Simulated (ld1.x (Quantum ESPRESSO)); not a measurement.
Building the PAW potential for arsenic (PBEsol, scalar-relativistic).

Input for ld1.x (Quantum ESPRESSO) 7.5:

```
&input
   title='As', zed=33., rel=1, dft='PBESOL', iswitch=3,
   config='[Ar] 3d10 4s2 4p2',
   nld=3, rlderiv=2.00, eminld=-6.0, emaxld=5.0, deld=0.02
 /
 &inputp
   pseudotype=3, lpaw=.true., tm=.true., lloc=-2, rcloc=1.80,
   nlcc=.true.,
   which_augfun='BESSEL', rmatch_augfun=0.50,
   file_pseudopw='As.UPF', file_wfcaegen='ae.wfc', file_wfcncgen='nc.wfc', file_beta='beta', file_chi='chi', file_wfcusgen='us.wfc'
 /
6
4S  1  0   2.00   0.00  1.60  1.85  0.0
4S  1  0   0.00  -1.40  1.60  1.85  0.0
4P  2  1   2.00   0.00  1.40  1.85  0.0
4P  2  1   0.00  -0.10  1.40  1.85  0.0
3D  3  2  10.00   0.00  0.50  0.60  0.0
3D  3  2   0.00  -3.25  0.50  0.60  0.0
 &test
   configts(1)='3d10 4s2 4p2'
 /
```

Command:

```bash
ld1.x < As.in > As.out
```

Resulting log (shortened: banner, matrices, multipoles, cross overlaps and the repeated all-electron block are left out):

```
Program LD1 v.7.5
     --------------------------- All-electron run ----------------------------

     As
     scalar relativistic calculation

     atomic number is 33.00
     dft =PBESOL   lsd =0 sic =0 latt =0  beta=0.20 tr2=1.0E-14
     Exchange-correlation= PBESOL
                           (   1   4  10   8   0   0   0)
     mesh =1209 r(mesh) =  99.83237 a.u. xmin = -7.00 dx = 0.01250
     1 Ry =  13.60569312 eV, c = 137.03599908

     n l     nl                  e(Ry)          e(Ha)          e(eV)
     1 0     1S 1( 2.00)      -861.4001      -430.7000    -11719.9453
     2 0     2S 1( 2.00)      -109.9080       -54.9540     -1495.3750
     2 1     2P 1( 6.00)       -96.4905       -48.2453     -1312.8201
     3 0     3S 1( 2.00)       -14.6770        -7.3385      -199.6911
     3 1     3P 1( 6.00)       -10.5287        -5.2644      -143.2508
     3 2     3D 1(10.00)        -3.7048        -1.8524       -50.4069
     4 0     4S 1( 2.00)        -1.7185        -0.8593       -23.3819
     4 1     4P 1( 2.00)        -0.9817        -0.4908       -13.3562

     final scf error:  2.2E-16 reached in  37 iterations

     Etot =   -4517.742078 Ry,   -2258.871039 Ha,  -61467.012316 eV

     Ekin =    4604.346890 Ry,    2302.173445 Ha,   62645.330817 eV
     Encl =  -10870.819290 Ry,   -5435.409645 Ha, -147905.031255 eV
     Eh   =    1912.176119 Ry,     956.088060 Ha,   26016.481477 eV
     Exc  =    -163.445797 Ry,     -81.722898 Ha,   -2223.793355 eV

     normalization and overlap integrals

     s(1S/1S) =  1.000000  <r> =   0.0455  <r2> =    0.0028  r(max) =   0.0299
     s(2S/2S) =  1.000000  <r> =   0.2029  <r2> =    0.0485  r(max) =   0.1701
     s(2P/2P) =  1.000000  <r> =   0.1773  <r2> =    0.0385  r(max) =   0.1358
     s(3S/3S) =  1.000000  <r> =   0.5987  <r2> =    0.4132  r(max) =   0.5239
     s(3P/3P) =  1.000000  <r> =   0.6175  <r2> =    0.4482  r(max) =   0.5239
     s(3D/3D) =  1.000000  <r> =   0.6775  <r2> =    0.5802  r(max) =   0.4740
     s(4S/4S) =  1.000000  <r> =   1.8738  <r2> =    4.0150  r(max) =   1.5936
     s(4P/4P) =  1.000000  <r> =   2.3054  <r2> =    6.1591  r(max) =   1.8984

     ------------------------ End of All-electron run ------------------------

     --------------------- Generating PAW atomic setup --------------------

      Generating local potential from pseudized AE potential:
      Matching radius rcloc =   1.8000
      Enforcing V''(0)=0 (lloc=-2)

      Local pseudo, rcloc= 1.783 Estimated cut-off energy=     9.64 Ry

      Computing core charge for nlcc:

       r > 0.28 : true rho core
       r < 0.28 : rho core = a sin(br)/r    a=  97.90  b=   8.89

      Integrated core pseudo-charge :  11.73
      Wfc-us  4S rcutus= 1.828  Estimated cut-off energy=    13.94 Ry
      Wfc-us  4S rcutus= 1.828  Estimated cut-off energy=    14.54 Ry
      Wfc-us  4P rcutus= 1.828  Estimated cut-off energy=    22.21 Ry
      Wfc-us  4P rcutus= 1.828  Estimated cut-off energy=    23.69 Ry
      Wfc-us  3D rcutus= 0.594  Estimated cut-off energy=   319.68 Ry
      Wfc-us  3D rcutus= 0.594  Estimated cut-off energy=   320.94 Ry

     Required augmentation: BESSEL   radius:    0.500000
     Suggested rho cutoff for augmentation: 389.95 Ry

     Estimated PAW energy = -352.580173 Ryd

     ------------------- End of pseudopotential generation -------------------

     Computing logarithmic derivative in   2.00825
     Computing logarithmic derivative in   2.00825
     Computing the partial wave expansion
     R is outside the sphere for l=    0 j= 0.00
     R is outside the sphere for l=    0 j= 0.00
     R is outside the sphere for l=    1 j= 0.00
     R is outside the sphere for l=    1 j= 0.00
     R is outside the sphere for l=    2 j= 0.00
     R is outside the sphere for l=    2 j= 0.00

     ---------------------- Testing the pseudopotential ----------------------

     As
     scalar relativistic calculation

     atomic number is 33.00   valence charge is 15.00
     dft = SLA  PW   PSX  PSC   lsd =0 sic =0 latt =0  beta=0.20 tr2=1.0E-14
     mesh =1209 r(mesh) =  99.83237 xmin = -7.00 dx = 0.01250

     n l     nl             e AE (Ry)        e PS (Ry)    De AE-PS (Ry)
     3 2     3D   1(10.00)       -3.70484       -3.70484        0.00000
     1 0     4S   1( 2.00)       -1.71853       -1.71854        0.00001
     2 1     4P   1( 2.00)       -0.98166       -0.98166        0.00000

     eps = 3.2E-16  iter =  4

     Etot =   -4517.742078 Ry,   -2258.871039 Ha,  -61467.012316 eV
     Etotps =  -352.580189 Ry,    -176.290094 Ha,   -4797.097846 eV

     Ekin =     362.786316 Ry,     181.393158 Ha,    4935.959286 eV
     Encl =    -740.227403 Ry,    -370.113702 Ha,  -10071.306893 eV
     Ehrt =     188.306693 Ry,      94.153346 Ha,    2562.043076 eV
     Ecxc =    -163.445794 Ry,     -81.722897 Ha,   -2223.793316 eV
     (Ecc =     -37.153480 Ry,     -18.576740 Ha,    -505.498842 eV)

     ---------------------- End of pseudopotential test ----------------------
```

Generation and configuration tests took about 1.6 s on one core of a shared server CPU.

Transferability test of the new file with ld1.x, input:

```
&input
   title='As', zed=33., rel=1, dft='PBESOL', iswitch=2,
   config='[Ar] 3d10 4s2 4p2'
 /
 &test
   file_pseudo='As.UPF', nconf=8,
   configts(1)='3d10 4s2 4p2',
   configts(2)='3d10 4s2 4p3',
   configts(3)='3d10 4s2 4p1',
   configts(4)='3d10 4s2 4p0',
   configts(5)='3d10 4s2 4p2.5',
   configts(6)='3d10 4s1 4p0',
   configts(7)='3d10 4s2 4p3.3',
   configts(8)='3d9 4s2 4p3'
 /
```

```bash
ld1.x < As.test.in > As.test.out
```

Pseudopotential blocks of its output, shortened (energy terms left out; the distinct warnings before each block abridged to one line each):

```
     ---------------------- Testing the pseudopotential ----------------------

     n l     nl             e AE (Ry)        e PS (Ry)    De AE-PS (Ry)
     3 2     3D   1(10.00)       -3.70484       -3.70484        0.00000
     1 0     4S   1( 2.00)       -1.71853       -1.71854        0.00001
     2 1     4P   1( 2.00)       -0.98166       -0.98166        0.00000

     eps = 2.2E-15  iter =  4

     Etot =   -4517.742078 Ry,   -2258.871039 Ha,  -61467.012316 eV
     Etotps =  -352.580189 Ry,    -176.290094 Ha,   -4797.097852 eV

     ---------------------- End of pseudopotential test ----------------------

          ---------------------- Testing the pseudopotential ----------------------

     n l     nl             e AE (Ry)        e PS (Ry)    De AE-PS (Ry)
     3 2     3D   1(10.00)       -2.98719       -2.98709       -0.00009
     1 0     4S   1( 2.00)       -1.06594       -1.06592       -0.00002
     2 1     4P   1( 3.00)       -0.38192       -0.38193        0.00001

     eps = 2.7E-16  iter = 13

     Etot =   -4518.415180 Ry,   -2259.207590 Ha,  -61476.170341 eV
     Etotps =  -353.253394 Ry,    -176.626697 Ha,   -4806.257278 eV
     dEtot_ae =      -0.673102 Ry
     dEtot_ps =      -0.673205 Ry,   Delta E=       0.000103 Ry

     ---------------------- End of pseudopotential test ----------------------

          ---------------------- Testing the pseudopotential ----------------------

     n l     nl             e AE (Ry)        e PS (Ry)    De AE-PS (Ry)
     3 2     3D   1(10.00)       -4.55372       -4.55449        0.00077
     1 0     4S   1( 2.00)       -2.46148       -2.46150        0.00002
     2 1     4P   1( 1.00)       -1.66813       -1.66815        0.00002

     eps = 3.7E-15  iter = 14

     Etot =   -4516.423421 Ry,   -2258.211711 Ha,  -61449.071082 eV
     Etotps =  -351.261333 Ry,    -175.630667 Ha,   -4779.153908 eV
     dEtot_ae =       1.318656 Ry
     dEtot_ps =       1.318856 Ry,   Delta E=      -0.000199 Ry

     ---------------------- End of pseudopotential test ----------------------

          Warning: n=3, l=2 expected 0 nodes, found 1
     ---------------------- Testing the pseudopotential ----------------------

     n l     nl             e AE (Ry)        e PS (Ry)    De AE-PS (Ry)
     3 2     3D   1(10.00)       -5.50826       -5.51082        0.00257
     1 0     4S   1( 2.00)       -3.26783       -3.26786        0.00002
     2 1     4P   1( 0.00)       -2.41608       -2.41618        0.00010

     eps = 1.9E-16  iter = 11

     Etot =   -4514.385827 Ry,   -2257.192914 Ha,  -61421.348207 eV
     Etotps =  -349.223394 Ry,    -174.611697 Ha,   -4751.426327 eV
     dEtot_ae =       3.356250 Ry
     dEtot_ps =       3.356795 Ry,   Delta E=      -0.000545 Ry

     ---------------------- End of pseudopotential test ----------------------

          ---------------------- Testing the pseudopotential ----------------------

     n l     nl             e AE (Ry)        e PS (Ry)    De AE-PS (Ry)
     3 2     3D   1(10.00)       -3.32728       -3.32717       -0.00011
     1 0     4S   1( 2.00)       -1.37868       -1.37867       -0.00000
     2 1     4P   1( 2.50)       -0.66891       -0.66892        0.00001

     eps = 5.5E-15  iter = 13

     Etot =   -4518.153698 Ry,   -2259.076849 Ha,  -61472.612699 eV
     Etotps =  -352.991865 Ry,    -176.495933 Ha,   -4802.698991 eV
     dEtot_ae =      -0.411621 Ry
     dEtot_ps =      -0.411676 Ry,   Delta E=       0.000056 Ry

     ---------------------- End of pseudopotential test ----------------------

          ---------------------- Testing the pseudopotential ----------------------

     n l     nl             e AE (Ry)        e PS (Ry)    De AE-PS (Ry)
     3 2     3D   1(10.00)       -6.65992       -6.66769        0.00777  !
     1 0     4S   1( 1.00)       -4.18019       -4.18032        0.00014
     2 1     4P   1( 0.00)       -3.26429       -3.26456        0.00027

     eps = 9.7E-15  iter = 10

     Etot =   -4510.664663 Ry,   -2255.332331 Ha,  -61370.719182 eV
     Etotps =  -345.502027 Ry,    -172.751014 Ha,   -4700.794556 eV
     dEtot_ae =       7.077415 Ry
     dEtot_ps =       7.078162 Ry,   Delta E=      -0.000747 Ry

     ---------------------- End of pseudopotential test ----------------------

          ---------------------- Testing the pseudopotential ----------------------

     n l     nl             e AE (Ry)        e PS (Ry)    De AE-PS (Ry)
     3 2     3D   1(10.00)       -2.80434       -2.80430       -0.00005
     1 0     4S   1( 2.00)       -0.89443       -0.89441       -0.00002
     2 1     4P   1( 3.30)       -0.22477       -0.22478        0.00001

     eps = 7.1E-15  iter = 10

     Etot =   -4518.505858 Ry,   -2259.252929 Ha,  -61477.404082 eV
     Etotps =  -353.344085 Ry,    -176.672042 Ha,   -4807.491186 eV
     dEtot_ae =      -0.763781 Ry
     dEtot_ps =      -0.763896 Ry,   Delta E=       0.000115 Ry

     ---------------------- End of pseudopotential test ----------------------

          ---------------------- Testing the pseudopotential ----------------------

     n l     nl             e AE (Ry)        e PS (Ry)    De AE-PS (Ry)
     3 2     3D   1( 9.00)       -4.53042       -4.56273        0.03231  !
     1 0     4S   1( 2.00)       -1.92349       -1.93410        0.01061  !
     2 1     4P   1( 3.00)       -1.11922       -1.11989        0.00067

     eps = 8.2E-15  iter = 19

     Etot =   -4514.679288 Ry,   -2257.339644 Ha,  -61425.340938 eV
     Etotps =  -349.498755 Ry,    -174.749377 Ha,   -4755.172801 eV
     dEtot_ae =       3.062790 Ry
     dEtot_ps =       3.081434 Ry,   Delta E=      -0.018645 Ry

     ---------------------- End of pseudopotential test ----------------------
```
